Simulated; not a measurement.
Reaction (formal exchange of groups at a B–C bond): `BC(=O)O` + `[OH][GaH2]` → `[BH2][GaH][OH]` + `O=CO`

Computed with an electronic-structure code on PBE0-D4/def2-TZVP structures; ΔE is electronic, products minus reactants. CBS: MP2 limit from def2 TZ/QZ plus the TZ coupled-cluster correction, frozen cores. This one scheme is used for every species. Functionals use def2-TZVPP. B3LYP here is the variant with VWN-RPA as its local correlation; programs differ in this. HSE06 is defined as in plane-wave codes. For Ga outer-core shells are correlated without core-valence functions, which leaves a few kJ/mol of doubt a bond. Scalar relativity is left out up to krypton. Each species was taken in one conformer, which may not be the lowest.

`BC(=O)O`:

Z-matrix (Å, degrees):
```
B
C 1 1.559
H 1 1.191 2 118.9
H 1 1.191 2 118.9 3 173.0
O 2 1.211 1 113.6 3 -86.4
O 2 1.331 1 122.8 3 93.6
H 6 0.971 2 107.5 1 180.0
```

`[OH][GaH2]`:

```xyz
5

O    -0.402   -0.995   -0.690
Ga    0.098    0.533    0.093
H    -0.259   -1.775   -0.152
H     0.701    0.442    1.534
H    -0.137    1.795   -0.785
```

`[BH2][GaH][OH]`:

```xyz
7

B    -0.680    0.603    1.041
Ga    0.508    0.246   -0.631
O     0.704   -1.433   -1.247
H    -0.231    0.590    2.151
H    -1.850    0.840    0.948
H     1.321    1.252   -1.514
H     0.228   -2.099   -0.748
```

`O=CO`:

Z-matrix (Å, degrees):
```
C
O 1 1.194
O 1 1.335 2 125.1
H 1 1.099 2 125.1 3 -180.0
H 3 0.969 1 107.3 2 0.0
```

```tsv
level	ΔE (kcal/mol)	difference from CCSD(T)/CBS
LDA (SPW92)	7.8	3.7
PBE-D4	5.8	1.7
revPBE-D4	6.0	1.9
BLYP-D4	6.5	2.4
r2SCAN-D4	6.3	2.2
B97M-V	7.2	3.1
PBE0-D4	4.9	0.8
B3LYP-D4	5.8	1.7
r2SCANh-D4	5.9	1.8
r2SCAN0-D4	5.5	1.4
HSE06-D4	5.0	0.9
BHLYP-D4	5.3	1.2
CAM-B3LYP-D4	6.2	2.1
ωB97X-V	5.2	1.1
ωB97M-V	5.6	1.5
B2PLYP	5.7	1.6
PBE-QIDH	4.9	0.8
PBE	5.8	1.7
revPBE	5.1	1.0
BLYP	6.3	2.2
r2SCAN	6.3	2.2
PBE0	4.9	0.8
B3LYP	5.7	1.6
r2SCANh	5.9	1.8
HSE06	5.0	0.9
BHLYP	5.5	1.4
CAM-B3LYP	6.2	2.1
RPA@PBE/def2-TZVPP	3.8	-0.3
MP2/def2-SVP	5.9	1.8
CCSD/def2-SVP	5.0	0.9
HF/def2-TZVPP	5.2	1.1
MP2/def2-TZVPP	4.8	0.7
SCS-MP2/def2-TZVPP	4.6	0.5
CCSD/def2-TZVPP	4.0	-0.1
HF/def2-QZVPP	5.4	1.3
MP2/def2-QZVPP	4.8	0.7
SCS-MP2/def2-QZVPP	4.7	0.6
HF/CBS(def2)	5.5	1.4
MP2/CBS(def2)	4.6	0.5
CCSD/CBS(def2)	3.7	-0.4
CCSD(T)/CBS	4.1	0
```

Largest T1 diagnostic among the species: 0.019.

From r2SCAN to r2SCAN0 (25 % exact exchange), in def2-TZVPP and without D4, ΔE moves by −0.8 kcal/mol. At CCSD(T), def2-SVP lies +1.3 kcal/mol from the extrapolated value and def2-TZVPP +0.2 kcal/mol.

CCSD(T)/CBS has its own doubt, a few kJ/mol and more with outer-core shells, so smaller differences from it don't rank the levels.

Wall times of runs on species here (5 to 7 atoms): revPBE-D4/def2-TZVPP single point (4 runs), 1 to 2.4 s each on 2 threads; BHLYP-D4/def2-TZVPP single point (4 runs), 1.6 to 2.5 s each on 2 threads; B3LYP-D4/def2-TZVPP single point (4 runs), 2 to 2.7 s each on 2 threads; wB97X-V/def2-TZVPP single point (4 runs), 3.2 to 6 s each on 2 threads; MP2/def2-QZVPP single point (2 runs), 11 to 12 s each on 2 threads; CCSD(T)/def2-QZVPP single point (2 runs), 4.3 s to 8 min each on 2 threads, plus one NVIDIA H100 GPU for one of the runs. They ran on various AMD EPYC and Arm Neoverse processors (where recorded). Some hosts and some GPUs were shared with other jobs. The program was a development build.
